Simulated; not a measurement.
The numbers below are computed, except where a source is named.
All-electron atom: Fl in [Rn] 5f14 6d8 7s2 7p2 6f2 (a chosen configuration; the ground configuration is not known).

Code: a radial shooting solver on a logarithmic mesh with Libxc functionals. Model: scalar-relativistic Kohn-Sham, r2SCAN, spin-polarised, spherical densities, finite nucleus; open shells are filled with parallel spins first (spin-orbit coupling, left out, can overturn this in heavy ions); meta-GGA in the generalised Kohn-Sham scheme; Fermi nuclear charge, rms radius 6.1 fm (estimated from 0.836 A^(1/3) + 0.57 fm).

Energy parts (hartree):
| part | energy |
|---|---|
| total | -49235.4438 |
| kinetic | 66243.2136 |
| electron-nucleus | -132102.5886 |
| Hartree | 17328.6458 |
| exchange-correlation | -704.7146 |

Orbitals (lengths in bohr, moments of r in powers of bohr; <r^-3> diverges for s and p1/2; r(max) is where P^2 peaks; r(90%) holds 90 % of the orbital's charge):
orbital,occ.,eigenvalue (hartree),r(max),<r^-3>,r(90%)
1s up,1,-7425.044,0.005005,-,0.0181
1s down,1,-7425.043,0.005005,-,0.0181
2s up,1,-1527.677,0.03306,-,0.0631
2s down,1,-1527.671,0.03306,-,0.0631
2p up,3,-1132.312,0.03107,126800,0.0669
2p down,3,-1132.306,0.03107,126800,0.0669
3s up,1,-412.6061,0.09611,-,0.154
3s down,1,-412.6043,0.09611,-,0.154
3p up,3,-307.2166,0.1053,33710,0.172
3p down,3,-307.2148,0.1053,33710,0.172
3d up,5,-245.5044,0.08761,2866,0.164
3d down,5,-245.5004,0.08761,2865,0.164
4s up,1,-119.8570,0.2134,-,0.317
4s down,1,-119.8521,0.2134,-,0.317
4p up,3,-85.73808,0.2403,9883,0.361
4p down,3,-85.73489,0.2404,9882,0.361
4d up,5,-62.18324,0.2434,795.0,0.381
4d down,5,-62.17884,0.2434,795.0,0.381
4f up,7,-40.68034,0.2051,186.1,0.373
4f down,7,-40.67553,0.2051,186.1,0.373
5s up,1,-32.25677,0.4253,-,0.616
5s down,1,-32.24266,0.4253,-,0.616
5p up,3,-20.93520,0.4891,2828,0.719
5p down,3,-20.92393,0.4891,2826,0.719
5d up,5,-12.27768,0.5367,203.6,0.822
5d down,5,-12.26754,0.5368,203.5,0.822
6s up,1,-6.74307,0.8368,-,1.24
6s down,1,-6.71006,0.8357,-,1.24
5f up,7,-4.36813,0.5874,35.88,1.01
5f down,7,-4.35260,0.5873,35.98,1.00
6p up,3,-3.59456,1.015,598.9,1.56
6p down,3,-3.53739,1.013,605.8,1.56
6d up,5,-1.27034,1.273,28.91,2.16
6d down,3,-1.19523,1.268,29.48,2.14
7s up,1,-1.10617,1.825,-,2.88
7s down,1,-1.01214,1.810,-,2.84
7p up,2,-0.49023,2.455,80.87,3.99
7p down,0,-0.37835,2.427,83.12,4.01
7d up,0,-0.10535,4.255,1.889,7.82
6f up,2,-0.01926,8.222,0.06302,15.6

The highest occupied level is 6f up at -0.524 eV. The configuration is held as typed, so some empty levels lie below it. The spin density at the nucleus is -268.0 e/bohr^3 (1s -7.1, 2s -13.8, 3s 14.8, 4s 22.8, 5s -0.6, 6s -166.5, 7s -117.7). Summed over all electrons, <r^2> = 297.0 bohr^2, which gives a Langevin (diamagnetic) susceptibility term of -235 x 10^-6 cm^3/mol. The electron density at the nucleus is 4.886e+07 e/bohr^3 (large components only). Spin moment in Bohr magnetons: 6. The density falls to 0.001 e/bohr^3 at r = 4.56 bohr.

Time and hardware: the calculation behind this took 0.48 s (wall time) on one thread (processor not recorded).
